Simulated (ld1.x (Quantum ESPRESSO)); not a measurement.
# Building the PAW potential for magnesium (Mg) (Wu–Cohen, scalar-relativistic).

The input file (ld1.x (Quantum ESPRESSO) 7.5):

```
&input
   title='Mg', zed=12., rel=1, dft='WC', iswitch=3,
   config='[Ne] 3s1 3p0 3d-2',
   nld=3, rlderiv=1.70, eminld=-9.0, emaxld=5.0, deld=0.04
 /
 &inputp
   pseudotype=3, lpaw=.true., tm=.true., lloc=-1, rcloc=1.30,
   nlcc=.true., rcore=0.55,
   which_augfun='BESSEL', rmatch_augfun=1.05,
   file_pseudopw='Mg.UPF', file_wfcaegen='ae.wfc', file_wfcncgen='nc.wfc', file_beta='beta', file_chi='chi', file_wfcusgen='us.wfc'
 /
6
2S  1  0   2.00   0.00  0.95  1.05  0.0
3S  2  0   1.00   0.00  0.95  1.05  0.0
2P  2  1   6.00   0.00  1.15  1.55  0.0
3P  3  1   0.00   0.00  1.15  1.55  0.0
3D  3  2  -2.00   0.05  1.25  1.50  0.0
3D  3  2  -2.00   0.65  1.25  1.50  0.0
 &test
   configts(1)='2s2 2p6 3s1 3p0'
 /
```

Command:

```bash
ld1.x < Mg.in > Mg.out
```

Resulting log (shortened: banner, matrices, multipoles, cross overlaps and the repeated all-electron block are left out):

```
Program LD1 v.7.5
     --------------------------- All-electron run ----------------------------

     Mg
     scalar relativistic calculation

     atomic number is 12.00
     dft =WC   lsd =0 sic =0 latt =0  beta=0.20 tr2=1.0E-14
     Exchange-correlation= WC
                           (   1   4  11   4   0   0   0)
     mesh =1129 r(mesh) = 100.99726 a.u. xmin = -7.00 dx = 0.01250
     1 Ry =  13.60569312 eV, c = 137.03599908

     n l     nl                  e(Ry)          e(Ha)          e(eV)
     1 0     1S 1( 2.00)       -93.1782       -46.5891     -1267.7546
     2 0     2S 1( 2.00)        -6.5242        -3.2621       -88.7666
     2 1     2P 1( 6.00)        -4.0963        -2.0481       -55.7326
     3 0     3S 1( 1.00)        -0.8296        -0.4148       -11.2872
     3 1     3P 1( 0.00)        -0.5146        -0.2573        -7.0018

     final scf error:  9.1E-15 reached in  23 iterations

     Etot =    -399.585147 Ry,    -199.792573 Ha,   -5436.632882 eV

     Ekin =     400.075550 Ry,     200.037775 Ha,    5443.305159 eV
     Encl =    -952.074225 Ry,    -476.037113 Ha,  -12953.629738 eV
     Eh   =     184.309652 Ry,      92.154826 Ha,    2507.660559 eV
     Exc  =     -31.896123 Ry,     -15.948062 Ha,    -433.968862 eV

     normalization and overlap integrals

     s(1S/1S) =  1.000000  <r> =   0.1307  <r2> =    0.0230  r(max) =   0.0854
     s(2S/2S) =  1.000000  <r> =   0.6973  <r2> =    0.5854  r(max) =   0.5502
     s(2P/2P) =  1.000000  <r> =   0.6870  <r2> =    0.6057  r(max) =   0.4796
     s(3S/3S) =  1.000000  <r> =   2.8068  <r2> =    9.0850  r(max) =   2.4051
     s(3P/3P) =  1.000000  <r> =   3.5028  <r2> =   14.2665  r(max) =   2.9376

     ------------------------ End of All-electron run ------------------------

     --------------------- Generating PAW atomic setup --------------------

      Generating local potential from pseudized AE potential:
      Matching radius rcloc =   1.3000

      Local pseudo, rcloc= 1.304 Estimated cut-off energy=    13.91 Ry

      Computing core charge for nlcc:

       r > 0.55 : true rho core
       r < 0.55 : rho core = a sin(br)/r    a=   0.11  b=   5.21

      Integrated core pseudo-charge :   0.01
      Wfc-us  2S rcutus= 1.041  Estimated cut-off energy=    47.14 Ry
      Wfc-us  3S rcutus= 1.041  Estimated cut-off energy=    92.51 Ry
      Wfc-us  2P rcutus= 1.553  Estimated cut-off energy=    35.17 Ry
      Wfc-us  3P rcutus= 1.553  Estimated cut-off energy=    68.53 Ry
      Wfc-us  3D rcutus= 1.515  Estimated cut-off energy=    45.43 Ry
      Wfc-us  3D rcutus= 1.515  Estimated cut-off energy=    46.10 Ry

     Required augmentation: BESSEL   radius:    1.050000
     Suggested rho cutoff for augmentation:  89.37 Ry

     Estimated PAW energy = -140.305675 Ryd

     ------------------- End of pseudopotential generation -------------------

     Computing logarithmic derivative in   1.70551
     Computing logarithmic derivative in   1.70551
     Computing the partial wave expansion
     R is outside the sphere for l=    0 j= 0.00
     R is outside the sphere for l=    0 j= 0.00
     R is outside the sphere for l=    1 j= 0.00
     R is outside the sphere for l=    1 j= 0.00
     R is outside the sphere for l=    2 j= 0.00
     R is outside the sphere for l=    2 j= 0.00

     ---------------------- Testing the pseudopotential ----------------------

     Mg
     scalar relativistic calculation

     atomic number is 12.00   valence charge is 10.00
     dft = SLA  PW   WCX  PBC   lsd =0 sic =0 latt =0  beta=0.20 tr2=1.0E-14
     mesh =1129 r(mesh) = 100.99726 xmin = -7.00 dx = 0.01250

     n l     nl             e AE (Ry)        e PS (Ry)    De AE-PS (Ry)
     1 0     2S   1( 2.00)       -6.52422       -6.52418       -0.00005
     2 1     2P   1( 6.00)       -4.09627       -4.09623       -0.00005
     2 0     3S   1( 1.00)       -0.82960       -0.82959       -0.00001
     3 1     3P   1( 0.00)       -0.51462       -0.51461       -0.00001

     eps = 5.2E-17  iter =  6

     Etot =    -399.585147 Ry,    -199.792573 Ha,   -5436.632882 eV
     Etotps =  -140.305658 Ry,     -70.152829 Ha,   -1908.955732 eV

     Ekin =     130.513860 Ry,      65.256930 Ha,    1775.731525 eV
     Encl =    -331.454175 Ry,    -165.727087 Ha,   -4509.663786 eV
     Ehrt =      92.530855 Ry,      46.265427 Ha,    1258.946411 eV
     Ecxc =     -31.896198 Ry,     -15.948099 Ha,    -433.969882 eV
     (Ecc =      -0.007323 Ry,      -0.003662 Ha,      -0.099640 eV)

     ---------------------- End of pseudopotential test ----------------------
```

Generation and configuration tests took about 1.9 s on one core of a shared server CPU.
